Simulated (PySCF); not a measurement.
C5H3O3 (charge -1).
Bonds: O1–C2 (double), C2–O3, C2–C4, C4–C5 (aromatic), C5–C6 (aromatic), C6–C7 (aromatic), C7–O8 (aromatic), C4–O8 (aromatic). Hydrogens: H9 on C5; H10 on C6; H11 on C7.

The same species was optimised twice, with GFN2-xTB and with PBE0-D3(BJ)/def2-SVP (PySCF), and the same property calculations (PySCF, gas phase) were run on both structures.

```csv
coordinate,GFN2-xTB,PBE0-D3(BJ)/def2-SVP,change
C2–C4 (Å),1.557,1.535,-0.022
C5–C6 (Å),1.414,1.428,+0.014
C4–O8 (Å),1.350,1.360,+0.010
O1=C2 (Å),1.238,1.245,+0.007
C2–O3 (Å),1.235,1.240,+0.005
C6–C7 (Å),1.362,1.367,+0.005
C7–O8 (Å),1.342,1.344,+0.002
C4–C5 (Å),1.371,1.372,+0.001
C2–C4–C5 (°),129.2,130.7,+1.5
O1–C2–O3 (°),130.2,131.5,+1.3
O1–C2–C4 (°),113.6,112.6,-1.0
C2–C4–O8 (°),121.5,120.5,-1.0
C4–O8–C7 (°),107.7,108.3,+0.6
C5–C4–O8 (°),109.3,108.8,-0.5
C4–C5–C6 (°),106.7,107.0,+0.3
O3–C2–C4 (°),116.2,115.9,-0.3
O1–C2–C4–C5 (°),0,-1,-1
```

Rotational constants: A = 5381, B = 1649, C = 1262 MHz (GFN2-xTB) against A = 5321, B = 1664, C = 1268 MHz (PBE0-D3(BJ)/def2-SVP). Point groups within 0.08 Å: Cs and Cs. Atoms that the bonding makes alike are paired by their places after alignment.

On the GFN2-xTB structure: HOMO (eV) -1.45 [PBE0/pcSseg-1]; LUMO (eV) 4.07 [PBE0/pcSseg-1]; GIAO shielding of O1/O3 (mean) (ppm) 12.5 [PBE0/pcSseg-1]; GIAO shielding of C2 (ppm) 25.6 [PBE0/pcSseg-1]; GIAO shielding of C4 (ppm) 14.4 [PBE0/pcSseg-1]; GIAO shielding of C5 (ppm) 74.7 [PBE0/pcSseg-1]; GIAO shielding of C6 (ppm) 72.8 [PBE0/pcSseg-1]; GIAO shielding of C7 (ppm) 49.3 [PBE0/pcSseg-1]; GIAO shielding of O8 (ppm) 23.3 [PBE0/pcSseg-1].

**Question.** What do these properties become on the PBE0-D3(BJ)/def2-SVP structure?

**Answer.** 
```csv
property,level,on GFN2-xTB,on PBE0-D3(BJ)/def2-SVP,change
HOMO (eV),PBE0/pcSseg-1,-1.45,-1.52,-0.07
LUMO (eV),PBE0/pcSseg-1,4.07,4.03,-0.04
"energy, GFN2-xTB geometry as zero (kcal/mol)",PBE0/pcSseg-1,0.0,-0.7,-0.7
GIAO shielding of O1/O3 (mean) (ppm),PBE0/pcSseg-1,12.5,5.5,-7.0
GIAO shielding of C2 (ppm),PBE0/pcSseg-1,25.6,24.0,-1.6
GIAO shielding of C4 (ppm),PBE0/pcSseg-1,14.4,14.9,+0.5
GIAO shielding of C5 (ppm),PBE0/pcSseg-1,74.7,73.6,-1.1
GIAO shielding of C6 (ppm),PBE0/pcSseg-1,72.8,72.2,-0.6
GIAO shielding of C7 (ppm),PBE0/pcSseg-1,49.3,47.4,-1.9
GIAO shielding of O8 (ppm),PBE0/pcSseg-1,23.3,17.4,-5.9
```

The heavy atoms differ by 0.019 Å rms after alignment. Among bonds between heavy atoms C2–C4 changes most (-0.022 Å). Changes are differences of the printed values. Neither structure is proved a minimum here. Isolated species at its PBE0-D3(BJ)/def2-SVP geometry, gas phase. The geometry's basis has no diffuse functions, a weakness for an anion.

Conformer computed: `[O:1]=[C:2]([O-:3])[c:4]1[cH:5][cH:6][cH:7][o:8]1`: O1–C2–C4–C5 -1°.

Wall times with 11 atoms in the input: PBE0/pcSseg-1 NMR shielding (2 runs), 13 to 16 s each; PBE0-D3(BJ)/def2-SVP geometry optimisation, 60 s. They ran on one thread (processor not recorded). Each time covers all that its run computed.
